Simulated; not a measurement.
`CCC(=O)OC` and `CCC(=O)N(C)C` differ in one atom or group.

PBE0-D4/def2-TZVP geometries, multiplicity 1. Each molecule was computed in one conformer, which needn't be the lowest.

| property | `CCC(=O)OC` |
| --- | --- |
| size of the dipole moment (PBE/def2-TZVPP) / D | 1.71 |
| size of the dipole moment (ωB97M-V/def2-TZVPP) / D | 1.75 |
| HOMO–LUMO gap (ωB97M-V/def2-TZVPP) / eV | 12.97 |
| HOMO–LUMO gap (B3LYP/def2-TZVPP) / eV | 7.83 |
| HOMO–LUMO gap (PBE/def2-TZVPP) / eV | 5.56 |
| LUMO energy (B3LYP/def2-TZVPP) / eV | 0.14 |

What does the change do to each property? (An estimate is asked.)

Computed: 
```
                                          property  `CCC(=O)N(C)C`  shift
    size of the dipole moment (PBE/def2-TZVPP) / D            3.61   1.90
size of the dipole moment (ωB97M-V/def2-TZVPP) / D            3.73   1.98
           HOMO–LUMO gap (ωB97M-V/def2-TZVPP) / eV           11.42  -1.55
             HOMO–LUMO gap (B3LYP/def2-TZVPP) / eV            7.04  -0.79
               HOMO–LUMO gap (PBE/def2-TZVPP) / eV            5.09  -0.47
               LUMO energy (B3LYP/def2-TZVPP) / eV            0.36   0.22
```

With PBE0 the HOMO rises by 1.06 eV and the LUMO rises by 0.22 eV, so the gap narrows by about 0.84 eV. PBE moves the HOMO by 0.86 eV and ωB97M-V by 1.25 eV. Dipoles are sizes alone; their direction can turn.

B3LYP here is the variant with VWN-RPA as its local correlation; programs differ in this.

Positive LUMOs are unbound, so they and the gaps depend on the basis.

Wall times of runs on species here (14 to 18 atoms): PBE0-D4/def2-TZVPP single point (2 runs), 6.5 s each on 2 threads, plus one NVIDIA H100 GPU for one of the runs; PBE0-D4/def2-TZVP vibrational analysis, 2.1 min on one NVIDIA H100 GPU, with 2 threads. The processor was AMD EPYC 7R13 (where recorded). Some hosts and some GPUs were shared, and the program was a development build.
